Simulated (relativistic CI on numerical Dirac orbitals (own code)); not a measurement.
## Hs L: sensitivity of the levels to the model

Base calculation: Dirac-Coulomb-Breit CI, separate exchange-only KLI orbitals for each configuration, model QED (radiative potential, 1s self-energy scaled to tabulated hydrogen-like ionisation energies), unscaled Slater integrals.

Configuration list (outside the closed core [Ar] 3d10): 4s²4p⁶4d¹⁰4f¹³, 4s²4p⁶4d⁹4f¹⁴, 4s²4p⁶4d¹⁰4f¹²5s, 4s²4p⁶4d¹⁰4f¹¹5s², 4s²4p⁶4d¹⁰4f¹²5p, 4s²4p⁵4d¹⁰4f¹⁴, 4s²4p⁶4d¹⁰4f¹¹5s5p, 4s²4p⁶4d⁹4f¹³5s, 4s²4p⁶4d¹⁰4f¹²5d, 4s²4p⁶4d⁹4f¹²5s², 4s²4p⁶4d¹⁰4f¹¹5p², 4s²4p⁶4d⁸4f¹⁴5s, 4s4p⁶4d¹⁰4f¹⁴, 4s²4p⁶4d¹⁰4f¹²5f, 4s²4p⁶4d⁹4f¹³5p, 4s²4p⁶4d⁸4f¹⁴5p. Levels of other configurations are missing.

The lowest level and the first level of each name with at least 55 % of one term (blank where a level has no safe partner in the second run):

```tsv
Level	Base (eV)	Shift (eV)
4s²4p⁶4d¹⁰4f¹³ ²F°7/2	0.000	0.000
4s²4p⁶4d¹⁰4f¹³ ²F°5/2	30.867	+0.806
4s²4p⁶4d¹⁰4f¹²5s ⁴H13/2	380.031	-1.770
4s²4p⁶4d¹⁰4f¹²5s ²H11/2	382.156	-1.846
4s²4p⁶4d¹⁰4f¹²5s ⁴F9/2	382.413	-2.118
4s²4p⁶4d¹⁰4f¹²5s ⁴H11/2	410.880	-1.054
4s²4p⁶4d¹⁰4f¹²5s ⁴H9/2	410.898	-1.132
4s²4p⁶4d¹⁰4f¹²5s ⁴F7/2	413.028	-1.302
4s²4p⁶4d¹⁰4f¹²5s ⁴F5/2	414.452	-1.430
4s²4p⁶4d¹⁰4f¹²5s ⁴P5/2	420.921	-1.449
4s²4p⁶4d¹⁰4f¹²5s ²I13/2	422.585	-0.724
4s²4p⁶4d¹⁰4f¹²5s ²I11/2	422.755	-0.808
4s²4p⁶4d¹⁰4f¹²5s ⁴P3/2	425.427	-1.789
4s²4p⁶4d¹⁰4f¹²5s ²P1/2	426.898	-1.824
```

At this charge energies of transitions that change n are usually good to better than 1 %, and those within a shell (Δn = 0) to a few per cent.

(1) One thing was changed in a second run, which moved the levels as shown. Which?
A. one mean potential for all configurations
B. QED terms removed
C. P86 correlation estimate
D. configuration mixing switched off
E. Breit term removed

Results:

(1) E. Breit term removed. The Breit term mainly narrows fine-structure intervals, so removing it widens them.

LS names give the leading component of a level, which can be under half, so a name can repeat, a term be missing and a line seem to break the LS rules.

Of two timed runs behind this, the shorter took 2 s of wall time and the longer 2.5 s, on one thread (processor not recorded).
